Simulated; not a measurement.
Reactions of CH4CdO2, SMILES `C[O][Cd][OH]`.

Computed with an electronic-structure code on PBE0-D4/def2-TZVP structures; ΔE is electronic, products minus reactants. CCSD(T)/CBS is the MP2 limit (def2-TZVPP, def2-QZVPP) plus CCSD(T) − MP2 in def2-TZVPP, frozen cores. This one scheme is used for every species. DFT in def2-TZVPP. Elements past krypton have def2 core potentials. For Cd outer-core shells are correlated without core-valence functions, which leaves a few kJ/mol of doubt a bond. Each species was taken in one conformer, which may not be the lowest.

```json
{"reaction": "`C[O][Cd][OH]` + `[SiH3]N[SiH2]Cl` → `CN([SiH3])[SiH2]Cl` + `[OH][Cd][OH]`", "r2SCAN-D4 (eV)": "-0.22", "ωB97X-V (eV)": "-0.24", "PBE0-D4 (eV)": "-0.26"}
{"reaction": "`C[O][Cd][OH]` + H–F → `[OH][Cd][F]` + CH₃OH", "r2SCAN-D4 (eV)": "-0.41", "ωB97X-V (eV)": "-0.46", "PBE0-D4 (eV)": "-0.39"}
{"reaction": "`C[O][Cd][OH]` + HCl → `[OH][Cd][Cl]` + CH₃OH", "r2SCAN-D4 (eV)": "-1.24", "ωB97X-V (eV)": "-1.30", "PBE0-D4 (eV)": "-1.32"}
{"reaction": "`C[O][Cd][OH]` + `B1CC[SiH2]1` → `C[SiH]1BCC1` + `[OH][Cd][OH]`", "r2SCAN-D4 (eV)": "-1.05", "ωB97X-V (eV)": "-1.02", "PBE0-D4 (eV)": "-1.06"}
```

Task: Give the CCSD(T)/CBS values in the same order. (Estimate.)

Result: the program gave: -0.30, -0.37, -1.30, -1.12 eV.

Largest T1 diagnostic: 0.017, for `[OH][Cd][F]`.

Wall-clock times of runs on species here (2 to 13 atoms): CCSD(T)/def2-QZVPP single point (3 runs), 0.75 to 87 s each on 2 threads; PBE0-D4/def2-TZVP vibrational analysis (10 runs), 1.2 s to 2.5 min each on 2 to 4 threads. They ran on AMD EPYC 9R45 or Arm Neoverse V2 (where recorded). Some hosts were shared with other jobs. The program was a development build.
